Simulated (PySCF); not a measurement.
Results of a calculation; reference values are marked as such.
**Si3AsH8O**

The system: Si3AsH8O, a small molecule (built as: end group OSiH2); neutral, doublet. The structure, one conformer, was relaxed in the gas phase by PBE0-D3(BJ)/def2-SVP. No frequency run checks that it is a minimum.

SMILES: [SiH2]O[As]([SiH3])[SiH3]

Coordinates in Å:
```
Si1     0.095    0.932    1.558
As2    -0.908    0.943   -0.611
Si3    -2.071   -1.087   -0.195
O4      0.420    0.047   -1.495
Si5     1.974    0.530   -1.861
H6      0.726   -0.388    1.858
H7      1.127    2.008    1.643
H8     -0.991    1.220    2.546
H9     -2.556   -1.614   -1.503
H10    -3.241   -0.785    0.688
H11    -1.188   -2.095    0.461
H12     2.632   -0.625   -2.550
H13     2.722    0.871   -0.599
```

EPR values by unrestricted B3LYP, IGLO-III on O Si, def2-TZVP-core on As, pcH-1 on H (-core: s and p functions uncontracted, three tight s functions added).

Question: Predict g and the largest hyperfine couplings. Where does the spin sit?

Answer: g = 2.0020, 2.0030, 2.0038. The spin sits on Si5 (84 %, bonded to 1 O + 2 H) by Mulliken populations.
```
atom  isotope  isotropic (MHz)  dipolar, principal values (MHz)
 Si5     29Si           -602.3               -144.2, 71.8, 72.5
 H13       1H            112.1                   -7.7, 0.1, 7.6
 H12       1H            100.7                  -7.6, -0.1, 7.7
  O4      17O            -17.9                -37.4, 17.8, 19.6
 As2     75As              3.4                   -5.4, 1.0, 4.4
  H6       1H              1.0                  -0.9, -0.9, 1.7
```

Question: How do the isotropic couplings move with BHandHLYP?

Answer: Si5 -602.3 to -639.4 MHz, H13 112.1 to 115.1 MHz, H12 100.7 to 103.5 MHz, O4 -17.9 to -24.5 MHz.

Hyperfine couplings lack scalar relativity, which matters from Cu on.

Time and hardware: of two timed runs behind this (inputs of 13 atoms), the shorter took 3.9 min of wall time and the longer 4.5 min, on one thread of Arm Neoverse V2. The hosts were shared with other jobs.
